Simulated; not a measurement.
Computed with an electronic-structure code on PBE0-D4/def2-TZVP structures; ΔE is electronic, products minus reactants. CCSD(T)/CBS adds triple-zeta CCSD(T) − MP2 to the extrapolated MP2 energy (def2 sets, frozen cores). This one scheme is used for every species. DFT in def2-TZVPP. B3LYP here is the variant with VWN-RPA as its local correlation; programs differ in this. Each species was taken in one conformer, which may not be the lowest.

Reaction (formal hydrolysis of a B–C bond): `BCB(C)F` + H₂O → `CB(O)F` + `BC`

| level | ΔE (kcal/mol) | difference from CCSD(T)/CBS |
| --- | --- | --- |
| PBE-D4 | -28.7 | 0.4 |
| r2SCAN-D4 | -30.5 | -1.4 |
| PBE0-D4 | -29.3 | -0.2 |
| B3LYP-D4 | -31.0 | -1.9 |
| ωB97X-V | -30.4 | -1.3 |
| ωB97M-V | -30.4 | -1.3 |
| B2PLYP | -31.8 | -2.7 |
| PBE | -29.7 | -0.6 |
| r2SCAN | -30.8 | -1.7 |
| PBE0 | -30.2 | -1.1 |
| B3LYP | -32.5 | -3.4 |
| HF/def2-TZVPP | -35.1 | -6.0 |
| MP2/def2-TZVPP | -29.8 | -0.7 |
| SCS-MP2/def2-TZVPP | -30.8 | -1.7 |
| CCSD/def2-TZVPP | -30.7 | -1.6 |
| CCSD(T)/def2-TZVPP | -30.1 | -1.0 |
| HF/def2-QZVPP | -34.9 | -5.8 |
| MP2/def2-QZVPP | -29.2 | -0.1 |
| SCS-MP2/def2-QZVPP | -30.2 | -1.1 |
| HF/CBS(def2) | -34.9 | -5.8 |
| MP2/CBS(def2) | -28.8 | 0.3 |
| CCSD/CBS(def2) | -29.7 | -0.6 |
| CCSD(T)/CBS | -29.1 | 0 |

Largest T1 diagnostic among the species: 0.012.

The D4 term adds +1.5 kcal/mol with B3LYP and +0.9 kcal/mol with PBE0; it sums over pairs of atoms, weighted by their polarisabilities, and B3LYP, whose exchange is more repulsive, gets the larger term. In def2-TZVPP, CCSD(T) changes the Hartree–Fock value by +4.9 kcal/mol (the triples alone add +0.6 kcal/mol) and MP2 changes it by +5.2 kcal/mol.

CCSD(T)/CBS has its own doubt, a few kJ/mol and more with outer-core shells, so smaller differences from it don't rank the levels.

Wall times of runs on species here (3 to 12 atoms): PBE0-D4/def2-TZVPP single point (4 runs), 0.2 to 3.5 s each; B3LYP-D4/def2-TZVPP single point (4 runs), 0.25 to 4.6 s each; wB97M-V/def2-TZVPP single point (4 runs), 0.55 to 14 s each; CCSD(T)/def2-TZVPP single point (4 runs), 0.3 s to 2.4 min each. They ran on 2 to 4 threads of Arm Neoverse V1 (where recorded). Some hosts were shared, so the times are rough. The program was a development build.
